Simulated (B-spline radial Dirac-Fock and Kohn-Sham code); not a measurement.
# Core and valence levels of Md¹³⁺

System: Md¹³⁺, configuration [Xe] 4f14 5d10 5f6 6s2 6p2; nuclear rms radius 5.8921 fm (A = 258).

These are calculated numbers from a radial B-spline solver; the model is Dirac-Fock (average of configuration) total-energy differences with a finite nucleus, the Breit interaction including its frequency dependence, and self-energy and vacuum-polarisation corrections. Correlation and solid-state effects are left out. Energies are counted from the vacuum level.

All terms are in eV, carry their sign (relaxation lowers the binding energy) and add up to the binding energy; ⟨r⟩ is the mean radius of the orbital in the initial state.

```
  subshell  −ε (Koopmans)  relaxation    Breit      QED  binding energy  ⟨r⟩ (bohr)
    K (1s)       146922.9     -108.88  -668.97  -358.93        145786.1       0.012
   L1 (2s)        28876.3      -62.82   -87.53   -63.30         28662.6       0.049
L2 (2p1/2)        27925.9      -69.49  -145.25    -8.18         27702.9       0.039
L3 (2p3/2)        21762.1      -61.16   -71.12    -8.94         21620.9       0.050
   M1 (3s)         7780.0      -33.86   -18.10   -14.79          7713.3       0.127
M2 (3p1/2)         7343.8      -35.76   -30.30    -2.36          7275.4       0.119
M3 (3p3/2)         5876.6      -31.22   -13.89    -2.50          5829.0       0.139
M4 (3d3/2)         5205.3      -35.30   -12.92     0.95          5158.0       0.120
M5 (3d5/2)         4927.5      -33.89    -8.61     0.29          4885.3       0.126
   N1 (4s)         2316.7      -14.18    -4.46    -4.06          2294.0       0.274
N2 (4p1/2)         2112.6      -14.49    -7.56    -0.55          2090.0       0.271
N3 (4p3/2)         1707.5      -12.21    -2.97    -0.61          1691.7       0.309
N4 (4d3/2)         1387.8      -12.69    -2.40     0.30          1373.0       0.302
N5 (4d5/2)         1315.9      -12.05    -1.32     0.13          1302.7       0.313
N6 (4f5/2)          894.6      -13.31    -0.31     0.30           881.3       0.296
N7 (4f7/2)          874.7      -12.96     0.18     0.23           862.2       0.301
   O1 (5s)          738.2       -4.26    -1.14    -1.09           731.7       0.556
O2 (5p1/2)          650.3       -4.11    -1.87    -0.11           644.2       0.572
O3 (5p3/2)          543.0       -3.14    -0.65    -0.14           539.1       0.646
O4 (5d3/2)          410.2       -2.74    -0.42     0.09           407.2       0.693
O5 (5d5/2)          393.5       -2.50    -0.18     0.05           390.9       0.716
 O6,7 (5f)          243.4       -1.64     0.10     0.06           241.9       0.855
   P1 (6s)          282.5       -0.64    -0.32    -0.31           281.2       1.094
 P2,3 (6p)          233.3       -0.41    -0.28    -0.03           232.5       1.286
```

For the deepest level, K (1s), the Breit terms make up -0.459 % of the binding energy, QED -0.246 % and orbital relaxation -0.075 %.

Going to the tabulated ground configuration of the next ion removes an electron from P2,3 (6p), computed at 232.5 eV. NIST lists 260 ± 12 eV as the ionisation energy of this species (theoretical), +27.45 eV from the computed value. Where a p, d or f shell is open in either ion the computed value averages over both j values and all terms, while the table refers to the lowest levels; that difference holds spin-orbit splitting (largest in heavy or highly charged ions), term energies where several electrons share open shells, and correlation, and it can reach 10 % or more.
